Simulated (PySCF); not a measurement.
ITl, charge -1, doublet, at a GFN2-xTB geometry (such geometries of metal compounds can be far from the true shape) (a state made from the parent by changing its charge; the spin is typed, not shown lowest) (core potentials on I, Tl).

The PySCF input:
```python
from pyscf import gto, scf

mol = gto.Mole()
mol.atom = '''
    Tl   -0.00000000   -0.00000000   -1.17686441
    I     0.00000000    0.00000000    1.79860409
'''
mol.basis = 'def2-qzvpp'
mol.ecp = {'I': 'def2-qzvpp', 'Tl': 'def2-qzvpp'}
mol.charge = -1
mol.spin = 1
mol.verbose = 4
mol.build()

mf = scf.UHF(mol)
mf = mf.density_fit(auxbasis='def2-universal-jkfit')
mf.kernel()
mf.analyze()
```

### Question
What nuclear repulsion energy does DF-HF/def2-QZVPP run with PySCF give?

### Answer
93.3695 Eh

### Question
What total energy does DF-HF/def2-QZVPP give?

### Answer
-468.2764 Eh

### Question
What HOMO energy does DF-HF/def2-QZVPP give?

### Answer
-0.63 eV

### Question
What number of basis functions does DF-HF/def2-QZVPP give?

### Answer
164

### Question
Predict the <S^2> from DF-HF/def2-QZVPP.

### Answer
0.761

These values belong to the state on which the SCF converged, which isn't shown to be the lowest.
